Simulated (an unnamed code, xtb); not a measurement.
Molecule: BiF, net charge 0, triplet state. SMILES: [F][Bi]
Structure (B3LYP-D3(BJ)/def2-TZVP (unnamed code) minimum search):
```xyz
2

Bi     0.0000     0.0000    -0.1997
F      0.0000     0.0000     1.8414
```
Charge 0, spin multiplicity 3.

Harmonic wavenumbers from GFN2-xTB (xtb, at its own minimum), cm⁻¹: 398.

### Question
Give the harmonic wavenumbers at B3LYP-D3(BJ)/def2-TZVP (unnamed code, finite differences of forces, unscaled).

### Answer
541 cm⁻¹. Zero-point energy 0.8 kcal/mol.

### Question
From these and the geometry, give the ideal-gas thermochemistry at 298.15 K and 1 atm (rigid rotor, harmonic oscillator).

### Answer
Point group C∞v, rotational symmetry number 1. Rotational constants 6.966, 6.966 GHz. S(trans) 42.17, S(rot) 15.49, S(vib) 0.56, S(elec, spin only) 2.18, S 60.4 cal/(mol K). H(298) - H(0) 2.20 kcal/mol; G - E(el) -15.0 kcal/mol. Spin–orbit coupling is left out. In real BiF it splits the triplet by far more than kT and leaves a non-degenerate 0⁺ ground level, so the electronic entropy is close to zero and the spin-only term makes S too high and G - E(el) too low.
